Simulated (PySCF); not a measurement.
Peak assignment

Numbering as in the mapped SMILES `[CH3:1]/[N:2]=[CH:3]\[c:4]1[cH:5][cH:6][c:7]([F:8])[cH:9][cH:10]1`. Hydrogens are named by the atom that carries them.

[PySCF: GIAO B97-2/pcSseg-1 shieldings; geometry from PBE0-D3(BJ)/def2-SVP; one conformer; relativity neglected; rapidly exchanging positions averaged; no solvent]

δ = σ(ref) − σ, references computed at the same level: TMS for ¹³C (183.69 ppm), ¹H (31.38 ppm).

Q: Assign these signals to the numbered atoms. ¹³C{¹H} NMR (computed): δ 167.1 (C), 160.9 (CH), 134.0 (CH), 129.4 (C), 117.6 (CH), 41.9 (CH3).

A: 
167.1 → C7, aromatic carbon bearing fluorine: the electronegative substituent deshields the carbon that carries it
160.9 → C3, C=N carbon
134.0 → C5/C10, aromatic CH: the aromatic region
129.4 → C4, substituted aromatic carbon
117.6 → C6/C9, aromatic CH
41.9 → C1, methyl carbon bonded to N: deshielded by the electronegative neighbour

Q: Assign these signals to the numbered atoms. ¹H NMR (400 MHz, computed): δ 8.39 (s, 1H), 7.36 (m, 2H), 7.15 (m, 2H), 3.65 (s, 3H).

A: 
8.39 → H(C3), hydrogen on a C=N carbon
7.36 → H(C5)/H(C10), hydrogen on an aromatic CH: aromatic region
7.15 → H(C6)/H(C9), hydrogen on an aromatic CH
3.65 → H(C1), hydrogen on a methyl carbon bonded to N: its carbon carries N, hence the downfield position

Splittings by ¹⁹F in the carbon and heteronuclear signals aren't shown, as no couplings were computed. Shifts are as computed. Against solution values, carbons near 30 ppm lie about +1 ppm off and those near 130 ppm about +2 ppm. Of 1309 compounds with measured shifts, 239 miss one by over three times the rms of a fit or turn the order of signals round; such compounds aren't used in these exercises. No couplings were computed; multiplicities are counted from neighbouring protons, with m where these are inequivalent, close in shift, in a saturated or five-membered ring or joined by F or P, and br s for small geminal =CH2 splittings.

Time and hardware: the B97-2/pcSseg-1 NMR shielding run behind this (18 atoms in its input) took 34 s on one thread of Arm Neoverse V2, with a peak memory of 1.2 GiB. The host was shared with other jobs.
